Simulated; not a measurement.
Neutral seaborgium inside a hard spherical wall (all orbitals vanish at R), configuration held at [Rn] 5f14 6d4 7s2 and not refilled when levels cross. Method: scalar-relativistic Kohn-Sham, r2SCAN, spin-polarised, spherical densities, finite nucleus; open shells are filled with parallel spins first (spin-orbit coupling, left out, can overturn this in heavy ions); meta-GGA in the generalised Kohn-Sham scheme; Fermi nuclear charge, rms radius 5.97 fm (estimated from 0.836 A^(1/3) + 0.57 fm); computed with a radial shooting solver on a logarithmic mesh with Libxc functionals. Eigenvalues in eV for spin up, with the zero of energy where the potential of the charges vanishes at infinity; a dash marks a level that is unbound or too diffuse for the functional's potential to be trusted. A positive occupied level is held by the wall or, in an anion where self-interaction has pushed it up, behind a barrier. The pressure on the wall is -dE/dV.

| R (bohr) | E (hartree) | kinetic (hartree) | e(6p) | e(5f) | e(7s) | e(6d) | e(7p, empty) | e(7d, empty) | pressure (GPa) |
|---|---|---|---|---|---|---|---|---|---|
| free | -40459.5381 | 51261.593 | -41.997 | -30.084 | -7.859 | -4.674 | -1.125 | - | 0 |
| 15 | -40459.5381 | 51261.593 | -41.997 | -30.084 | -7.859 | -4.673 | -1.119 | 1.584 | < 0.0001 |
| 12 | -40459.5381 | 51261.593 | -41.994 | -30.081 | -7.857 | -4.671 | -1.090 | 2.352 | 0.000438 |
| 10 | -40459.5378 | 51261.596 | -41.974 | -30.061 | -7.842 | -4.653 | -0.994 | 3.399 | 0.00815 |
| 8 | -40459.5346 | 51261.629 | -41.809 | -29.892 | -7.716 | -4.509 | -0.575 | 5.697 | 0.164 |
| 6 | -40459.4927 | 51261.932 | -40.703 | -28.731 | -6.780 | -3.534 | 1.546 | 12.087 | 3.80 |
| 5 | -40459.3713 | 51262.626 | -38.844 | -26.722 | -4.862 | -1.803 | 5.269 | 20.276 | 20.6 |
| 2.5 | -40451.8781 | 51294.761 | -10.906 | 4.707 | 58.184 | 35.482 | 99.360 | 153.13 | 5730 |
| 2 | -40436.5763 | 51355.329 | 23.630 | 37.044 | 150.33 | 84.283 | 216.94 | 294.40 | 32200 |

Timing: 9 timed runs behind this needed 0.41 to 0.48 s of wall time each (median 0.45 s), on one thread (processor not recorded).
